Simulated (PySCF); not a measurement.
HGa, triplet, geometry from GFN2-xTB (such geometries of metal compounds can be far from the true shape) (the spin is typed, not shown lowest).

Input for PySCF:
```python
from pyscf import gto, scf, dft

mol = gto.Mole()
mol.atom = '''
    Ga   -0.000000   -0.000000   -0.053767
    H     0.000000    0.000000    1.666791
'''
mol.basis = 'def2-tzvp'
mol.charge = 0
mol.spin = 2
mol.verbose = 4
mol.build()

mf = dft.UKS(mol)
mf.xc = 'pbe'
mf.kernel()
```

Problem. What does this run give for the HOMO energy, dipole moment, Mulliken (on the basis functions themselves) charges in atom order, <S^2>, nuclear repulsion energy?

Solution. 
```json
{
 "HOMO energy": "-3.22 eV",
 "dipole_moment": "0.18 D",
 "Mulliken (on the basis functions themselves) charges in atom order": "Ga1 -0.04, H2 0.04",
 "<S^2>": "2.005",
 "nuclear_repulsion_energy": "9.5344 Eh"
}
```

These values belong to the state on which the SCF converged, which isn't shown to be the lowest.
